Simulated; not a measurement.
## Molecular dynamics of ClH₃Sn

The input (input.yaml):

```yaml
crystal:
  periodic: [false, false, false]
  atoms:
    - { symbol: Sn, position_ang: [0.251764, 0.0, -0.45585] }
    - { symbol: Cl, position_ang: [1.307498, 0.0, 2.007093] }
    - { symbol: H, position_ang: [1.843853, 0.0, 0.40163] }
    - { symbol: H, position_ang: [-0.805256, 1.361019, -0.342236] }
    - { symbol: H, position_ang: [-0.805256, -1.361019, -0.342236] }
basis:
  gaussian: { orbitals: def2-SVP }
hamiltonian:
  xc: r2scanh
md:
  timestep: 0.5
  n_steps: 200
  ensemble: nve
  temperature: 300.0
  initial_velocities: maxwell_boltzmann
  seed: 2596
```

Launched with:

```bash
$ dft run input.yaml --threads 1 --pin off --max-ram 2048MiB --backend cpu --events-out ev --progress --plain --runs-dir out
```

It starts at the highest image of a converged band, a first-order saddle point between two minima.

Output, in part (one step line in 3, the closing report, with atoms numbered from 0):

```
md step     0: t =     0.00 fs  T =   300.0 K  F+E_penalty+E_count = -18398.43487859 eV  E_kin = 0.116334 eV  conserved = -18398.31854459 eV  (25 SCF iters)
md step     3: t =     1.50 fs  T =   269.5 K  F+E_penalty+E_count = -18398.42296516 eV  E_kin = 0.104522 eV  conserved = -18398.31844344 eV  (28 SCF iters)
md step     6: t =     3.00 fs  T =   206.7 K  F+E_penalty+E_count = -18398.39846806 eV  E_kin = 0.080169 eV  conserved = -18398.31829914 eV  (28 SCF iters)
md step     9: t =     4.50 fs  T =   160.6 K  F+E_penalty+E_count = -18398.38048768 eV  E_kin = 0.062268 eV  conserved = -18398.31821992 eV  (23 SCF iters)
md step    12: t =     6.00 fs  T =   159.2 K  F+E_penalty+E_count = -18398.37998994 eV  E_kin = 0.061750 eV  conserved = -18398.31824024 eV  (23 SCF iters)
md step    15: t =     7.50 fs  T =   196.3 K  F+E_penalty+E_count = -18398.39443701 eV  E_kin = 0.076106 eV  conserved = -18398.31833137 eV  (28 SCF iters)
md step    18: t =     9.00 fs  T =   240.9 K  F+E_penalty+E_count = -18398.41183084 eV  E_kin = 0.093417 eV  conserved = -18398.31841408 eV  (28 SCF iters)
md step    21: t =    10.50 fs  T =   267.7 K  F+E_penalty+E_count = -18398.42219532 eV  E_kin = 0.103815 eV  conserved = -18398.31838006 eV  (28 SCF iters)
md step    24: t =    12.00 fs  T =   292.8 K  F+E_penalty+E_count = -18398.43175178 eV  E_kin = 0.113543 eV  conserved = -18398.31820872 eV  (28 SCF iters)
md step    27: t =    13.50 fs  T =   375.2 K  F+E_penalty+E_count = -18398.46361676 eV  E_kin = 0.145485 eV  conserved = -18398.31813163 eV  (28 SCF iters)
md step    30: t =    15.00 fs  T =   538.6 K  F+E_penalty+E_count = -18398.52738006 eV  E_kin = 0.208876 eV  conserved = -18398.31850381 eV  (27 SCF iters)
md step    33: t =    16.50 fs  T =   670.1 K  F+E_penalty+E_count = -18398.57908622 eV  E_kin = 0.259869 eV  conserved = -18398.31921687 eV  (26 SCF iters)
md step    36: t =    18.00 fs  T =   603.8 K  F+E_penalty+E_count = -18398.55294593 eV  E_kin = 0.234123 eV  conserved = -18398.31882261 eV  (26 SCF iters)
md step    39: t =    19.50 fs  T =   530.6 K  F+E_penalty+E_count = -18398.52342734 eV  E_kin = 0.205768 eV  conserved = -18398.31765965 eV  (27 SCF iters)
md step    42: t =    21.00 fs  T =   741.3 K  F+E_penalty+E_count = -18398.60652754 eV  E_kin = 0.287456 eV  conserved = -18398.31907107 eV  (27 SCF iters)
md step    45: t =    22.50 fs  T =   864.9 K  F+E_penalty+E_count = -18398.65486939 eV  E_kin = 0.335394 eV  conserved = -18398.31947498 eV  (27 SCF iters)
md step    48: t =    24.00 fs  T =   736.9 K  F+E_penalty+E_count = -18398.60424569 eV  E_kin = 0.285764 eV  conserved = -18398.31848185 eV  (28 SCF iters)
md step    51: t =    25.50 fs  T =   653.0 K  F+E_penalty+E_count = -18398.57103606 eV  E_kin = 0.253212 eV  conserved = -18398.31782451 eV  (27 SCF iters)
md step    54: t =    27.00 fs  T =   842.1 K  F+E_penalty+E_count = -18398.64458789 eV  E_kin = 0.326536 eV  conserved = -18398.31805161 eV  (26 SCF iters)
md step    57: t =    28.50 fs  T =  1209.6 K  F+E_penalty+E_count = -18398.78858711 eV  E_kin = 0.469047 eV  conserved = -18398.31953980 eV  (25 SCF iters)
md step    60: t =    30.00 fs  T =  1295.4 K  F+E_penalty+E_count = -18398.82250978 eV  E_kin = 0.502314 eV  conserved = -18398.32019625 eV  (25 SCF iters)
md step    63: t =    31.50 fs  T =  1056.6 K  F+E_penalty+E_count = -18398.72675823 eV  E_kin = 0.409712 eV  conserved = -18398.31704652 eV  (25 SCF iters)
md step    66: t =    33.00 fs  T =  1275.5 K  F+E_penalty+E_count = -18398.81368685 eV  E_kin = 0.494603 eV  conserved = -18398.31908412 eV  (26 SCF iters)
md step    69: t =    34.50 fs  T =  1490.7 K  F+E_penalty+E_count = -18398.89830631 eV  E_kin = 0.578061 eV  conserved = -18398.32024483 eV  (26 SCF iters)
md step    72: t =    36.00 fs  T =  1287.4 K  F+E_penalty+E_count = -18398.81784032 eV  E_kin = 0.499222 eV  conserved = -18398.31861868 eV  (24 SCF iters)
md step    75: t =    37.50 fs  T =  1122.4 K  F+E_penalty+E_count = -18398.75311765 eV  E_kin = 0.435251 eV  conserved = -18398.31786711 eV  (23 SCF iters)
md step    78: t =    39.00 fs  T =  1265.8 K  F+E_penalty+E_count = -18398.80929713 eV  E_kin = 0.490848 eV  conserved = -18398.31844911 eV  (25 SCF iters)
md step    81: t =    40.50 fs  T =  1502.0 K  F+E_penalty+E_count = -18398.90252802 eV  E_kin = 0.582435 eV  conserved = -18398.32009289 eV  (25 SCF iters)
md step    84: t =    42.00 fs  T =  1352.2 K  F+E_penalty+E_count = -18398.84368963 eV  E_kin = 0.524347 eV  conserved = -18398.31934293 eV  (26 SCF iters)
md step    87: t =    43.50 fs  T =  1126.6 K  F+E_penalty+E_count = -18398.75379696 eV  E_kin = 0.436886 eV  conserved = -18398.31691140 eV  (24 SCF iters)
md step    90: t =    45.00 fs  T =  1381.9 K  F+E_penalty+E_count = -18398.85584757 eV  E_kin = 0.535866 eV  conserved = -18398.31998196 eV  (26 SCF iters)
md step    93: t =    46.50 fs  T =  1378.4 K  F+E_penalty+E_count = -18398.85422265 eV  E_kin = 0.534527 eV  conserved = -18398.31969597 eV  (25 SCF iters)
md step    96: t =    48.00 fs  T =  1074.2 K  F+E_penalty+E_count = -18398.73470151 eV  E_kin = 0.416538 eV  conserved = -18398.31816363 eV  (25 SCF iters)
md step    99: t =    49.50 fs  T =   950.4 K  F+E_penalty+E_count = -18398.68638522 eV  E_kin = 0.368539 eV  conserved = -18398.31784627 eV  (24 SCF iters)
md step   102: t =    51.00 fs  T =  1123.3 K  F+E_penalty+E_count = -18398.75450576 eV  E_kin = 0.435605 eV  conserved = -18398.31890075 eV  (24 SCF iters)
md step   105: t =    52.50 fs  T =  1228.4 K  F+E_penalty+E_count = -18398.79675002 eV  E_kin = 0.476338 eV  conserved = -18398.32041237 eV  (25 SCF iters)
md step   108: t =    54.00 fs  T =   925.4 K  F+E_penalty+E_count = -18398.67682772 eV  E_kin = 0.358853 eV  conserved = -18398.31797501 eV  (25 SCF iters)
md step   111: t =    55.50 fs  T =   913.4 K  F+E_penalty+E_count = -18398.67220755 eV  E_kin = 0.354184 eV  conserved = -18398.31802400 eV  (25 SCF iters)
md step   114: t =    57.00 fs  T =  1168.2 K  F+E_penalty+E_count = -18398.77361847 eV  E_kin = 0.452996 eV  conserved = -18398.32062235 eV  (25 SCF iters)
md step   117: t =    58.50 fs  T =   942.4 K  F+E_penalty+E_count = -18398.68442031 eV  E_kin = 0.365455 eV  conserved = -18398.31896528 eV  (26 SCF iters)
md step   120: t =    60.00 fs  T =   611.7 K  F+E_penalty+E_count = -18398.55485507 eV  E_kin = 0.237200 eV  conserved = -18398.31765479 eV  (26 SCF iters)
md step   123: t =    61.50 fs  T =   620.1 K  F+E_penalty+E_count = -18398.55838605 eV  E_kin = 0.240481 eV  conserved = -18398.31790480 eV  (25 SCF iters)
md step   126: t =    63.00 fs  T =   877.1 K  F+E_penalty+E_count = -18398.65972639 eV  E_kin = 0.340109 eV  conserved = -18398.31961775 eV  (26 SCF iters)
md step   129: t =    64.50 fs  T =   858.3 K  F+E_penalty+E_count = -18398.65289740 eV  E_kin = 0.332814 eV  conserved = -18398.32008347 eV  (27 SCF iters)
md step   132: t =    66.00 fs  T =   593.3 K  F+E_penalty+E_count = -18398.54704967 eV  E_kin = 0.230084 eV  conserved = -18398.31696590 eV  (25 SCF iters)
md step   135: t =    67.50 fs  T =   842.2 K  F+E_penalty+E_count = -18398.64630627 eV  E_kin = 0.326600 eV  conserved = -18398.31970663 eV  (25 SCF iters)
md step   138: t =    69.00 fs  T =   951.9 K  F+E_penalty+E_count = -18398.68934206 eV  E_kin = 0.369143 eV  conserved = -18398.32019876 eV  (24 SCF iters)
md step   141: t =    70.50 fs  T =   637.2 K  F+E_penalty+E_count = -18398.56526698 eV  E_kin = 0.247095 eV  conserved = -18398.31817182 eV  (25 SCF iters)
md step   144: t =    72.00 fs  T =   483.0 K  F+E_penalty+E_count = -18398.50477139 eV  E_kin = 0.187285 eV  conserved = -18398.31748593 eV  (21 SCF iters)
md step   147: t =    73.50 fs  T =   731.7 K  F+E_penalty+E_count = -18398.60227777 eV  E_kin = 0.283724 eV  conserved = -18398.31855378 eV  (24 SCF iters)
md step   150: t =    75.00 fs  T =  1014.7 K  F+E_penalty+E_count = -18398.71399619 eV  E_kin = 0.393486 eV  conserved = -18398.32050993 eV  (25 SCF iters)
md step   153: t =    76.50 fs  T =   814.5 K  F+E_penalty+E_count = -18398.63471507 eV  E_kin = 0.315836 eV  conserved = -18398.31887905 eV  (26 SCF iters)
md step   156: t =    78.00 fs  T =   678.2 K  F+E_penalty+E_count = -18398.58037705 eV  E_kin = 0.263009 eV  conserved = -18398.31736812 eV  (27 SCF iters)
md step   159: t =    79.50 fs  T =   960.5 K  F+E_penalty+E_count = -18398.69283553 eV  E_kin = 0.372448 eV  conserved = -18398.32038713 eV  (27 SCF iters)
md step   162: t =    81.00 fs  T =   874.4 K  F+E_penalty+E_count = -18398.65827753 eV  E_kin = 0.339066 eV  conserved = -18398.31921114 eV  (26 SCF iters)
md step   165: t =    82.50 fs  T =   622.2 K  F+E_penalty+E_count = -18398.55904437 eV  E_kin = 0.241293 eV  conserved = -18398.31775184 eV  (23 SCF iters)
md step   168: t =    84.00 fs  T =   679.4 K  F+E_penalty+E_count = -18398.58126651 eV  E_kin = 0.263456 eV  conserved = -18398.31781089 eV  (27 SCF iters)
md step   171: t =    85.50 fs  T =  1023.9 K  F+E_penalty+E_count = -18398.71642142 eV  E_kin = 0.397029 eV  conserved = -18398.31939212 eV  (25 SCF iters)
md step   174: t =    87.00 fs  T =  1138.8 K  F+E_penalty+E_count = -18398.76217991 eV  E_kin = 0.441585 eV  conserved = -18398.32059481 eV  (24 SCF iters)
md step   177: t =    88.50 fs  T =   818.1 K  F+E_penalty+E_count = -18398.63457464 eV  E_kin = 0.317229 eV  conserved = -18398.31734540 eV  (24 SCF iters)
md step   180: t =    90.00 fs  T =   913.8 K  F+E_penalty+E_count = -18398.67305673 eV  E_kin = 0.354360 eV  conserved = -18398.31869716 eV  (24 SCF iters)
md step   183: t =    91.50 fs  T =  1135.0 K  F+E_penalty+E_count = -18398.76039163 eV  E_kin = 0.440126 eV  conserved = -18398.32026513 eV  (24 SCF iters)
md step   186: t =    93.00 fs  T =   955.1 K  F+E_penalty+E_count = -18398.68892488 eV  E_kin = 0.370360 eV  conserved = -18398.31856491 eV  (23 SCF iters)
md step   189: t =    94.50 fs  T =   814.2 K  F+E_penalty+E_count = -18398.63351157 eV  E_kin = 0.315721 eV  conserved = -18398.31779067 eV  (24 SCF iters)
md step   192: t =    96.00 fs  T =   986.3 K  F+E_penalty+E_count = -18398.70092265 eV  E_kin = 0.382474 eV  conserved = -18398.31844876 eV  (25 SCF iters)
md step   195: t =    97.50 fs  T =  1231.7 K  F+E_penalty+E_count = -18398.79784110 eV  E_kin = 0.477623 eV  conserved = -18398.32021802 eV  (24 SCF iters)
md step   198: t =    99.00 fs  T =  1049.7 K  F+E_penalty+E_count = -18398.72642933 eV  E_kin = 0.407069 eV  conserved = -18398.31936026 eV  (26 SCF iters)
md step   200: t =   100.00 fs  T =   828.1 K  F+E_penalty+E_count = -18398.63805068 eV  E_kin = 0.321129 eV  conserved = -18398.31692154 eV  (22 SCF iters)
Total energy: -18398.63805941 eV, -676.1374776385 hartree
Atom 0 at     0.168976     0.003644    -0.641762 Å, force    -0.261848    -0.625051     0.758905 eV/Å
Atom 1 at     1.566792    -0.044402     2.535785 Å, force    -2.337653    -2.686068    -0.253623 eV/Å
Atom 2 at     2.339894     0.873736     2.543811 Å, force     2.280817     2.708881     0.018638 eV/Å
Atom 3 at    -0.653177     1.421701     0.036248 Å, force    -0.076125    -0.004076     0.041226 eV/Å
Atom 4 at    -0.822639    -1.163090     0.438161 Å, force     0.394809     0.606315    -0.565146 eV/Å
Dipole moment:     0.362664     0.229396     0.067995 e Å
```

All steps were run. The conserved energy stayed within 0.42 meV per atom of its start (net change 0.32 meV per atom), so the integration is sound. The kinetic energy rose, since the run started high on the potential surface and went downhill. It ends in pieces (ClH + H2Sn), so much of that is their flight and rotation, not heat. A run of 0.1 ps of so small a system gives no equilibrium averages. The orbitals stay closed-shell, which can raise the energy where a bond breaks towards radicals; this wasn't checked here.

Between its relaxed ends the band would form Cl2–H3 and break Sn1–H3. These pairs go: Cl2–H3 1.69 → 1.20 Å, Sn1–H3 1.81 → 3.95 Å. In the last frame they stand as after the step (other bonds may differ from the relaxed reactants and products). Also parted: Sn1–Cl2 2.68 → 3.47 Å. It ends as ClH + H2Sn. Pairs count as bonded within 1.25 times the sum of covalent radii (0.12 Å more for H–H).

Last frame:

```xyz
5
Properties=species:S:1:pos:R:3
Sn 0.169 0.004 -0.642
Cl 1.567 -0.044 2.536
H 2.340 0.874 2.544
H -0.653 1.422 0.036
H -0.823 -1.163 0.438
```

The run took 4.9 min on 1 thread of Intel(R) Xeon(R) 6975P-C (Granite Rapids) (shared host), peak memory 0.14 GiB.
